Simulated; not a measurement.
At I, 85 electrons, occupied as [Hg] 6p5 (the NIST ground configuration).

Method: scalar-relativistic Kohn-Sham, r2SCAN, spin-polarised, spherical densities, finite nucleus; open shells are filled with parallel spins first (spin-orbit coupling, left out, can overturn this in heavy ions); meta-GGA in the generalised Kohn-Sham scheme; Fermi nuclear charge, rms radius 5.5391 fm; computed with a radial shooting solver on a logarithmic mesh with Libxc functionals.

Energy parts (hartree):
| part | energy |
|---|---|
| total | -22862.6686 |
| kinetic | 26102.7114 |
| electron-nucleus | -57272.2294 |
| Hartree | 8718.5389 |
| exchange-correlation | -411.6894 |

Orbitals (lengths in bohr, moments of r in powers of bohr; <r^-3> diverges for s and p1/2):
1s up: occ. 1; eigenvalue (hartree) -3526.905; <r^4> 2.957e-07; <r^2> 0.0003253; <r> 0.01529
1s down: occ. 1; eigenvalue (hartree) -3526.904; <r^4> 2.957e-07; <r^2> 0.0003253; <r> 0.01529
2s up: occ. 1; eigenvalue (hartree) -640.5941; <r^4> 0.00004199; <r^2> 0.004910; <r> 0.06430
2s down: occ. 1; eigenvalue (hartree) -640.5940; <r^4> 0.00004199; <r^2> 0.004910; <r> 0.06430
2p up: occ. 3; eigenvalue (hartree) -544.8904; <r^4> 0.00003574; <r^2> 0.004237; <r> 0.05883; <r^-3> 34190
2p down: occ. 3; eigenvalue (hartree) -544.8899; <r^4> 0.00003574; <r^2> 0.004237; <r> 0.05883; <r^-3> 34190
3s up: occ. 1; eigenvalue (hartree) -156.7697; <r^4> 0.001493; <r^2> 0.03146; <r> 0.1658
3s down: occ. 1; eigenvalue (hartree) -156.7693; <r^4> 0.001493; <r^2> 0.03146; <r> 0.1658
3p up: occ. 3; eigenvalue (hartree) -129.5068; <r^4> 0.001697; <r^2> 0.03291; <r> 0.1684; <r^-3> 8061
3p down: occ. 3; eigenvalue (hartree) -129.5064; <r^4> 0.001697; <r^2> 0.03291; <r> 0.1684; <r^-3> 8061
3d up: occ. 5; eigenvalue (hartree) -102.8729; <r^4> 0.001307; <r^2> 0.02733; <r> 0.1529; <r^-3> 952.0
3d down: occ. 5; eigenvalue (hartree) -102.8724; <r^4> 0.001307; <r^2> 0.02733; <r> 0.1529; <r^-3> 952.0
4s up: occ. 1; eigenvalue (hartree) -37.20399; <r^4> 0.03176; <r^2> 0.1487; <r> 0.3632
4s down: occ. 1; eigenvalue (hartree) -37.20307; <r^4> 0.03176; <r^2> 0.1487; <r> 0.3632
4p up: occ. 3; eigenvalue (hartree) -28.23928; <r^4> 0.04292; <r^2> 0.1710; <r> 0.3880; <r^-3> 2020
4p down: occ. 3; eigenvalue (hartree) -28.23836; <r^4> 0.04291; <r^2> 0.1710; <r> 0.3880; <r^-3> 2020
4d up: occ. 5; eigenvalue (hartree) -18.19389; <r^4> 0.05650; <r^2> 0.1902; <r> 0.4062; <r^-3> 213.6
4d down: occ. 5; eigenvalue (hartree) -18.19283; <r^4> 0.05649; <r^2> 0.1902; <r> 0.4062; <r^-3> 213.6
4f up: occ. 7; eigenvalue (hartree) -7.22475; <r^4> 0.08114; <r^2> 0.2073; <r> 0.4179; <r^-3> 44.91
4f down: occ. 7; eigenvalue (hartree) -7.22354; <r^4> 0.08112; <r^2> 0.2072; <r> 0.4178; <r^-3> 44.91
5s up: occ. 1; eigenvalue (hartree) -6.97600; <r^4> 0.6980; <r^2> 0.7000; <r> 0.7910
5s down: occ. 1; eigenvalue (hartree) -6.97322; <r^4> 0.6985; <r^2> 0.7003; <r> 0.7912
5p up: occ. 3; eigenvalue (hartree) -4.39462; <r^4> 1.196; <r^2> 0.9035; <r> 0.8961; <r^-3> 405.2
5p down: occ. 3; eigenvalue (hartree) -4.39290; <r^4> 1.194; <r^2> 0.9033; <r> 0.8962; <r^-3> 404.9
5d up: occ. 5; eigenvalue (hartree) -1.49377; <r^4> 3.456; <r^2> 1.453; <r> 1.124; <r^-3> 30.84
5d down: occ. 5; eigenvalue (hartree) -1.49008; <r^4> 3.394; <r^2> 1.443; <r> 1.121; <r^-3> 30.95
6s up: occ. 1; eigenvalue (hartree) -0.74572; <r^4> 29.55; <r^2> 4.399; <r> 1.974
6s down: occ. 1; eigenvalue (hartree) -0.71883; <r^4> 29.36; <r^2> 4.375; <r> 1.967
6p up: occ. 3; eigenvalue (hartree) -0.26779; <r^4> 98.97; <r^2> 7.776; <r> 2.606; <r^-3> 40.10
6p down: occ. 2; eigenvalue (hartree) -0.23928; <r^4> 106.3; <r^2> 7.973; <r> 2.633; <r^-3> 39.70

The highest occupied level is 6p down at -6.511 eV. The density falls to 0.001 e/bohr^3 at r = 4.64 bohr. The spin density at the nucleus is -6.723 e/bohr^3 (1s -0.655, 2s 0.313, 3s 0.430, 4s 0.400, 5s 1.857, 6s -9.068). For comparison, the ionisation energy in NIST's Atomic Spectra Database is 9.318 eV (measured). In exact Kohn-Sham theory the highest level is minus the ionisation energy, but local and semilocal functionals leave it too shallow, through self-interaction and a potential that decays too fast; potentials with the right tail come closer. The electron density at the nucleus is 3.805e+06 e/bohr^3 (large components only). Spin moment in Bohr magnetons: 1.

Timing: the run behind this took 0.23 s (wall time) on one thread (processor not recorded).
